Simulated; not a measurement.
Results of a calculation; reference values are marked as such.
Re+, configuration [Xe] 4f14 5d5 6d1 (not the ground configuration). Level of theory: scalar-relativistic Kohn-Sham, XLYP, spin-polarised, spherical densities, finite nucleus; open shells are filled with parallel spins first (spin-orbit coupling, left out, can overturn this in heavy ions); Fermi nuclear charge, rms radius 5.3698 fm (a radial shooting solver on a logarithmic mesh with Libxc functionals).

Normalised radial functions P(r) = r R(r), r in bohr:

r,5d down,6d up
0.002919,0.0001,0.0000
0.004052,0.0002,0.0001
0.005625,0.0006,0.0002
0.007808,0.0013,0.0004
0.01084,0.0032,0.0009
0.01505,0.0073,0.0020
0.02089,0.0164,0.0045
0.029,0.0349,0.0096
0.04025,0.0694,0.0191
0.05543,0.1228,0.0339
0.07695,0.1908,0.0526
0.1068,0.2364,0.0651
0.1483,0.1914,0.0526
0.2059,0.0052,0.0011
0.2858,-0.2501,-0.0692
0.3967,-0.3546,-0.0971
0.5507,-0.1374,-0.0353
0.7645,0.3018,0.0867
1.061,0.6781,0.1830
1.473,0.7873,0.1795
2.045,0.6524,0.0570
2.816,0.4167,-0.1421
3.91,0.1819,-0.3462
5.427,0.0491,-0.4525
7.534,0.0072,-0.3637
10.46,0.0004,-0.1668
14.52,0.0000,-0.0392
20.15,0.0000,-0.0035

5d down (empty): eigenvalue -14.830 eV, 2 radial nodes at r = 0.207, 0.616 bohr, <r> = 1.85 bohr, 90 % of the charge inside 2.91 bohr. 6d up: eigenvalue -3.920 eV, 3 radial nodes at r = 0.207, 0.610, 2.26 bohr, <r> = 6.24 bohr, 90 % of the charge inside 9.09 bohr.

The calculation behind this took 0.36 s of wall time on one thread (processor not recorded).
